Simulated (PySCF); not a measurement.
Isomers of C4H11OPSi2, mass 162.009 u with the commonest isotopes. Method: PBE0/pcSseg-1 in PySCF (dipole) on a GFN2-xTB geometry, gas phase. One conformer each, none proved a minimum here; rigid rotors.

Question: Order these by out-of-plane moment Σ m c² = (Ia + Ib − Ic)/2, smallest first.
A. `[CH:1]#[C:2][SiH2:3][Si@@H:4]([PH2:5])[O:6][CH2:7][CH3:8]` with C2–Si3–Si4–P5 70°, Si3–Si4–P5–H -57° and 36°, Si3–Si4–O6–C7 -166°, Si4–O6–C7–C8 151°
B. `[CH2:1]=[CH:2][C@@H:3]([SiH2:4][PH2:5])[SiH2:6][CH:7]=[O:8]` with C1–C2–C3–Si4 113°, C2–C3–Si4–P5 63°, C3–Si4–P5–H -162° and -70°, C2–C3–Si6–C7 -48°, C3–Si6–C7–O8 127°
C. `[CH2:1]=[CH:2][SiH2:3][Si@@:4]([CH3:5])([PH2:6])[CH:7]=[O:8]` with C1–C2–Si3–Si4 -103°, C2–Si3–Si4–C5 -86°, Si3–Si4–P6–H 41° and -52°, Si3–Si4–C7–O8 2°
D. `[CH3:1][C:2](=[O:3])/[CH:4]=[CH:5]/[Si@H:6]([SiH3:7])[PH2:8]` with C1–C2–C4–C5 170°, C4–C5–Si6–Si7 -154°, C5–Si6–P8–H 160° and 67°

Answer: A (39.21 u·Å²), D (48.60 u·Å²), B (126.64 u·Å²), C (129.73 u·Å²).

Question: Order these by rotational constant C, largest first.
A. `[CH3:1][C:2](=[O:3])/[CH:4]=[CH:5]/[Si@H:6]([SiH3:7])[PH2:8]` with C1–C2–C4–C5 170°, C4–C5–Si6–Si7 -154°, C5–Si6–P8–H 160° and 67°
B. `[CH2:1]=[CH:2][SiH2:3][Si@@:4]([CH3:5])([PH2:6])[CH:7]=[O:8]` with C1–C2–Si3–Si4 -103°, C2–Si3–Si4–C5 -86°, Si3–Si4–P6–H 41° and -52°, Si3–Si4–C7–O8 2°
C. `[CH:1]#[C:2][SiH2:3][Si@@H:4]([PH2:5])[O:6][CH2:7][CH3:8]` with C2–Si3–Si4–P5 70°, Si3–Si4–P5–H -57° and 36°, Si3–Si4–O6–C7 -166°, Si4–O6–C7–C8 151°
D. `[CH2:1]=[CH:2][C@@H:3]([SiH2:4][PH2:5])[SiH2:6][CH:7]=[O:8]` with C1–C2–C3–Si4 113°, C2–C3–Si4–P5 63°, C3–Si4–P5–H -162° and -70°, C2–C3–Si6–C7 -48°, C3–Si6–C7–O8 127°

Answer: D (676.7 MHz), B (643.5 MHz), C (491.6 MHz), A (422.8 MHz).

Question: Order these by radius of gyration √(Σ m r²/M), smallest first.
A. `[CH2:1]=[CH:2][SiH2:3][Si@@:4]([CH3:5])([PH2:6])[CH:7]=[O:8]` with C1–C2–Si3–Si4 -103°, C2–Si3–Si4–C5 -86°, Si3–Si4–P6–H 41° and -52°, Si3–Si4–C7–O8 2°
B. `[CH:1]#[C:2][SiH2:3][Si@@H:4]([PH2:5])[O:6][CH2:7][CH3:8]` with C2–Si3–Si4–P5 70°, Si3–Si4–P5–H -57° and 36°, Si3–Si4–O6–C7 -166°, Si4–O6–C7–C8 151°
C. `[CH2:1]=[CH:2][C@@H:3]([SiH2:4][PH2:5])[SiH2:6][CH:7]=[O:8]` with C1–C2–C3–Si4 113°, C2–C3–Si4–P5 63°, C3–Si4–P5–H -162° and -70°, C2–C3–Si6–C7 -48°, C3–Si6–C7–O8 127°
D. `[CH3:1][C:2](=[O:3])/[CH:4]=[CH:5]/[Si@H:6]([SiH3:7])[PH2:8]` with C1–C2–C4–C5 170°, C4–C5–Si6–Si7 -154°, C5–Si6–P8–H 160° and 67°

Answer: C (2.322 Å), A (2.377 Å), B (2.567 Å), D (2.771 Å).

```
                     SMILES  point group  Ia (u·Å²)  Ib (u·Å²)  Ic (u·Å²)      κ  μa (D)  μb (D)  μc (D)
C=C[C@@H]([SiH2]P)[SiH2]C=O           C1     434.51     565.56     746.79  -0.11    2.56    1.89    0.99
     C#C[SiH2][Si@@H](P)OCC           C1     292.02     814.43    1028.03  -0.79    0.40    0.19    0.05
   C=C[SiH2][Si@@](C)(P)C=O           C1     406.49     638.36     785.39  -0.51    1.09    1.85    1.51
 CC(=O)/C=C/[Si@H]([SiH3])P           C1     304.47     988.10    1195.38  -0.86    1.05    1.04    1.60
```

Run times: 4 timed runs behind this (PBE0/pcSseg-1 NMR shielding; inputs of 19 atoms) took 50 s to 2.3 min of wall time each, on one thread of various Arm Neoverse and Intel Xeon processors. The hosts were shared with other jobs.
